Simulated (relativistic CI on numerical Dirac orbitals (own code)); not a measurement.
Line list: Electric-dipole lines, Th61+

Computed by Dirac-Coulomb-Breit CI, KLI orbitals optimised for each configuration, model QED, unscaled Slater integrals (own radial code, finite nucleus).

Configuration list (outside the closed core [Ar]): 3d¹⁰4s, 3d¹⁰4p, 3d¹⁰4d, 3d¹⁰4f, 3d¹⁰5s, 3d¹⁰5p, 3d¹⁰5d, 3d¹⁰5f, 3d¹⁰5g, 3d⁹4p², 3d¹⁰6s, 3d⁹4s², 3d⁸4s4p², 3d¹⁰6p, 3d⁹4p4d, 3d¹⁰6d, 3d¹⁰6f, 3d⁹4p4f, 3d⁹4s4p, 3d⁸4s4d², 3d⁹4d², 3d¹⁰7s, 3d⁹4d4f, 3d⁸4s4f², 3d⁹4s4d, 3d⁹4f², 3d¹⁰8s, 3d⁹4s4f, 3d⁸4s²4p, 3d⁹4s5s, 3d⁸4s²4d, 3d⁹4s5p, 3d⁸4s²4f, 3d⁹4s5d, 3d⁸4s4p4d, 3d⁹4s5f. Levels of other configurations are missing.

```tsv
λ vac (Å)	Lower	Upper	A (s⁻¹)	log gf	S velocity/length
3.4016	3d¹⁰4p ²P°1/2 [2]	3d⁹4p4f ²P1/2 [270]	9.76e+14	0.53	0.96
3.4020	3d¹⁰4s ²S1/2 [1]	3d⁹4s4f ²P°3/2 [224]	8.13e+14	0.75	0.99
3.4026	3d¹⁰4s ²S1/2 [1]	3d⁹4s4f ²P°1/2 [223]	9.14e+14	0.50	0.99
3.4058	3d¹⁰4p ²P°1/2 [2]	3d⁹4p4f ²D3/2 [269]	9.83e+14	0.84	0.96
3.5413	3d¹⁰4p ²P°3/2 [3]	3d⁹4d² ²D5/2 [361]	7.30e+13	-0.08	0.93
3.5421	3d¹⁰4p ²P°3/2 [3]	3d⁹4d² ²P3/2 [360]	2.69e+14	0.31	0.94
3.5492	3d¹⁰4s ²S1/2 [1]	3d⁹4s4f ²P°1/2 [154]	5.27e+14	0.30	0.99
3.5496	3d¹⁰4p ²P°3/2 [3]	3d⁹4p4f ⁴P1/2 [355]	4.22e+14	0.20	0.95
3.5506	3d¹⁰4s ²S1/2 [1]	3d⁹4s4f ²P°3/2 [153]	5.40e+14	0.61	0.99
3.5531	3d¹⁰4p ²P°1/2 [2]	3d⁹4p4f ²D3/2 [216]	5.57e+14	0.63	0.96
3.5531	3d¹⁰4p ²P°1/2 [2]	3d⁹4p4f ²P1/2 [215]	5.70e+14	0.33	0.96
3.5533	3d¹⁰4p ²P°3/2 [3]	3d⁹4p4f ²D5/2 [354]	4.55e+14	0.71	0.96
3.5593	3d¹⁰4p ²P°3/2 [3]	3d⁹4d² ²P3/2 [353]	2.49e+14	0.28	0.96
5.8282	3d¹⁰4d ²D5/2 [5]	3d¹⁰6f ²F°7/2 [29]	2.34e+13	-0.02	0.95
7.6549	3d¹⁰4p ²P°3/2 [3]	3d¹⁰5d ²D5/2 [12]	1.98e+13	0.02	1.02
8.2052	3d¹⁰4d ²D3/2 [4]	3d¹⁰5f ²F°5/2 [13]	3.59e+13	0.34	0.99
8.4834	3d¹⁰4d ²D5/2 [5]	3d¹⁰5f ²F°7/2 [14]	3.90e+13	0.53	0.99
9.5502	3d¹⁰4f ²F°5/2 [6]	3d¹⁰5g ²G7/2 [15]	6.68e+13	0.86	0.97
9.6480	3d¹⁰4f ²F°7/2 [7]	3d¹⁰5g ²G9/2 [16]	6.84e+13	0.98	0.97
15.588	3d¹⁰5d ²D3/2 [11]	3d¹⁰6f ²F°5/2 [28]	8.38e+12	0.26	0.99
16.058	3d¹⁰5d ²D5/2 [12]	3d¹⁰6f ²F°7/2 [29]	9.37e+12	0.46	0.99
24.793	3d⁹4p² ²D5/2 [30]	3d⁹4p4d ²D°5/2 [93]	4.87e+12	0.43	1.01
24.979	3d⁹4p² ²D5/2 [30]	3d⁹4p4d ²F°7/2 [92]	4.70e+12	0.55	1.02
25.034	3d⁹4s4p ²F°5/2 [32]	3d⁹4s4d ⁴G7/2 [97]	4.53e+12	0.53	1.02
25.071	3d⁹4s4p ²F°7/2 [21]	3d⁹4s4d ⁴G9/2 [64]	4.52e+12	0.63	1.02
25.196	3d¹⁰4p ²P°1/2 [2]	3d¹⁰4d ²D3/2 [4]	3.42e+12	0.11	1.02
28.261	3d⁹4s² ²D5/2 [17]	3d⁹4s4p ²D°5/2 [42]	3.52e+12	0.40	0.88
28.433	3d⁹4s² ²D5/2 [17]	3d⁹4s4p ²P°3/2 [41]	3.51e+12	0.23	0.90
28.477	3d⁹4s² ²D3/2 [25]	3d⁹4s4p ²F°5/2 [58]	3.45e+12	0.40	0.88
28.522	3d⁹4s² ²D5/2 [17]	3d⁹4s4p ²F°7/2 [40]	3.46e+12	0.53	0.88
28.779	3d⁹4s4d ⁴G9/2 [64]	3d⁹4p4d ²H°11/2 [190]	3.62e+12	0.73	1.02
28.872	3d¹⁰4s ²S1/2 [1]	3d¹⁰4p ²P°3/2 [3]	2.43e+12	0.08	0.96
29.524	3d⁹4s4p ²F°7/2 [40]	3d⁹4p² ⁴F9/2 [115]	2.81e+12	0.56	1.01
45.099	3d¹⁰4d ²D3/2 [4]	3d¹⁰4f ²F°5/2 [6]	5.45e+11	0.00	1.00
46.883	3d¹⁰4p ²P°3/2 [3]	3d¹⁰4d ²D5/2 [5]	6.91e+11	0.14	1.02
52.682	3d¹⁰5p ²P°1/2 [9]	3d¹⁰5d ²D3/2 [11]	1.10e+12	0.26	1.01
53.207	3d¹⁰4d ²D5/2 [5]	3d¹⁰4f ²F°7/2 [7]	3.58e+11	0.08	1.00
60.378	3d¹⁰5s ²S1/2 [8]	3d¹⁰5p ²P°3/2 [10]	7.43e+11	0.21	1.00
94.848	3d¹⁰6p ²P°1/2 [19]	3d¹⁰6d ²D3/2 [26]	4.25e+11	0.36	1.01
96.869	3d¹⁰5p ²P°3/2 [10]	3d¹⁰5d ²D5/2 [12]	2.30e+11	0.29	1.00
98.726	3d¹⁰5d ²D3/2 [11]	3d¹⁰5f ²F°5/2 [13]	1.90e+11	0.22	1.00
108.67	3d¹⁰6s ²S1/2 [18]	3d¹⁰6p ²P°3/2 [24]	2.81e+11	0.30	1.00
116.67	3d¹⁰5d ²D5/2 [12]	3d¹⁰5f ²F°7/2 [14]	1.24e+11	0.31	1.00
173.21	3d¹⁰6p ²P°3/2 [24]	3d¹⁰6d ²D5/2 [27]	9.06e+10	0.39	1.01
212.57	3d¹⁰6d ²D5/2 [27]	3d¹⁰6f ²F°7/2 [29]	4.98e+10	0.43	1.00
```

Terms are leading LS components. Brackets give the number of a level in order of energy, since labels repeat. The list gives strong lines, with weight on those to low levels, among the lowest 400 of 3396 levels, so that lines to higher ones, which can be the strongest, are missing. Levels whose partners in the same complex of configurations lie outside the list can be far off, and so can their lines. Rates are taken at the computed energies, electric ones in the length gauge. A velocity-to-length ratio far from 1 marks an uncertain rate.

At this charge energies of transitions that change n are usually good to better than 1 %, and those within a shell (Δn = 0) to a few per cent.

Problem. From the table, what is the radiative lifetime of 3d¹⁰6f ²F°7/2?

Solution. The listed rates from this level add up to about 3.28e+13 s⁻¹, 99 % of its decay; with all channels τ = 3.01e-14 s.

LS names give the leading component of a level, which can be under half, so a name can repeat, a term be missing and a line seem to break the LS rules.

Timing: the calculation behind this took 5.1 s of wall time on one thread (processor not recorded).
